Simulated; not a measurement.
All-electron atom: K in [Ar] 4s1.

All-electron calculation, non-relativistic Kohn-Sham, BLYP, spin-polarised, spherical densities, point nucleus; open shells are filled with parallel spins first. Program: a radial shooting solver on a logarithmic mesh with Libxc functionals.

Energy parts (eV):
part                      energy
total                 -16324.921
kinetic                16308.635
electron-nucleus      -38735.982
Hartree                 7012.056
exchange-correlation    -909.630

Orbitals (lengths in bohr, moments of r in powers of bohr; <r^-3> diverges for s and p1/2; r(max) is where P^2 peaks):
| orbital | occ. | eigenvalue (eV) | <r^-3> | r(max) | <r> |
|---|---|---|---|---|---|
| 1s up | 1 | -3506.534 | - | 0.05352 | 0.08155 |
| 1s down | 1 | -3506.518 | - | 0.05352 | 0.08155 |
| 2s up | 1 | -350.2854 | - | 0.3203 | 0.3903 |
| 2s down | 1 | -350.2687 | - | 0.3203 | 0.3903 |
| 2p up | 3 | -279.9312 | 152.2 | 0.2632 | 0.3514 |
| 2p down | 3 | -279.9148 | 152.2 | 0.2632 | 0.3514 |
| 3s up | 1 | -34.7178 | - | 1.080 | 1.275 |
| 3s down | 1 | -34.6704 | - | 1.081 | 1.275 |
| 3p up | 3 | -18.5781 | 14.24 | 1.154 | 1.440 |
| 3p down | 3 | -18.5221 | 14.26 | 1.154 | 1.438 |
| 4s up | 1 | -2.4039 | - | 4.032 | 4.875 |
| 4p up | 0 | -0.8012 | 0.4573 | 5.554 | 7.014 |

The highest occupied level is 4s up at -2.404 eV. For comparison, the ionisation energy in NIST's Atomic Spectra Database is 4.341 eV (measured). In exact Kohn-Sham theory the highest level is minus the ionisation energy, but local and semilocal functionals leave it too shallow, through self-interaction and a potential that decays too fast; potentials with the right tail come closer. The spin density at the nucleus is 1.154 e/bohr^3 (1s 0.012, 2s 0.002, 3s 0.000, 4s 1.139), a Fermi contact field of 60.5 T. Virial ratio -V/T = 2.00100. The electron density at the nucleus is 4547 e/bohr^3. The density falls to 0.001 e/bohr^3 at r = 4.44 bohr.

The calculation behind this needed 0.19 s of wall time on one thread (processor not recorded).
